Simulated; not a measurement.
Results of a calculation; reference values are marked as such.
All-electron atom: Pb+ in [Hg] 6p1. Code: a radial shooting solver on a logarithmic mesh with Libxc functionals. Model: scalar-relativistic Kohn-Sham, exchange-only LDA, spin-polarised, spherical densities, finite nucleus; open shells are filled with parallel spins first (spin-orbit coupling, left out, can overturn this in heavy ions); Fermi nuclear charge, rms radius 5.5012 fm.

Unscreened Slater integrals over Kohn-Sham orbitals (eV). They are taken over the spin-up orbitals. Empty in this configuration: 7s.

integral     value
F0(6p,6p)   8.0605
F2(6p,6p)   4.3338
F0(6p,6s)   9.0826
G1(6p,6s)   5.4232
F0(6p,5d)   10.040
F2(6p,5d)   2.9798
G1(6p,5d)   1.2137
G3(6p,5d)  0.99114
F0(6p,5p)   10.303
F2(6p,5p)   2.1479
G0(6p,5p)  0.34735
G2(6p,5p)  0.46475
F0(6p,7s)   5.0289
G1(6p,7s)  0.72978
F0(6s,6s)   10.810
F0(6s,5d)   12.858
G2(6s,5d)   2.7594
F0(6s,5p)   13.426
G1(6s,5p)  0.97718
F0(6s,7s)   5.2313
G0(6s,7s)  0.27418
F0(5d,5d)   18.806
F2(5d,5d)   9.7540
F4(5d,5d)   6.4845
F0(5d,5p)   21.232
F2(5d,5p)   10.613
G1(5d,5p)   12.884
G3(5d,5p)   7.9990
F0(5d,7s)   5.4820
G2(5d,7s)  0.26607
F0(5p,5p)   25.041
F2(5p,5p)   13.484
F0(5p,7s)   5.5609
G1(5p,7s)  0.12695
F0(7s,7s)   4.1500

Derived for the open shells (J is the average intra-shell exchange parameter used in DFT+U). 6p: J = F2/5 = 0.8668 eV.

Timing: the calculation behind this took 0.28 s of wall time on one thread (processor not recorded).
